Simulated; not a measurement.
The structure below was handed to an optimiser as a first guess. Al(Me)Cl, ligands placed rigidly round Al1: bent 150, second arrangement.

```xyz
6

Al     1.1688     0.0008    -0.4893
C     -0.7856     0.0008     0.0344
H     -0.9265    -0.2008     1.1016
H     -1.3472    -0.7654    -0.5081
H     -1.2568     0.9638    -0.1795
Cl     3.1472     0.0008     0.0409
```
Charge 0, spin multiplicity 2.

Describe the outcome of relaxing it with B3LYP (VWN5)/def2-TZVP, unrestricted as run.

After 25 energy evaluations the energy has fallen by 0.48 eV and the intended bonds are there, in a shape that is bent, 116°. The end point (Cs): minimum.

Final geometry:
```xyz
6

Al     1.0725    -0.4360    -0.7643
C     -0.7076    -0.0596     0.0077
H     -0.7333    -0.4268     1.0381
H     -1.5175    -0.5241    -0.5552
H     -0.8640     1.0230     0.0301
Cl     2.7497     0.4236     0.2435
```

At the end point <S²> = 0.75. Bonds are judged by distance (1.2 times the sum of covalent radii, 1.32 for bridging hydrogen, 1.5 where pieces are held stiffly; atoms across a flat four-ring of two O, N, S or halogen bridges, and doubly bridged s-block atoms, are not joined).
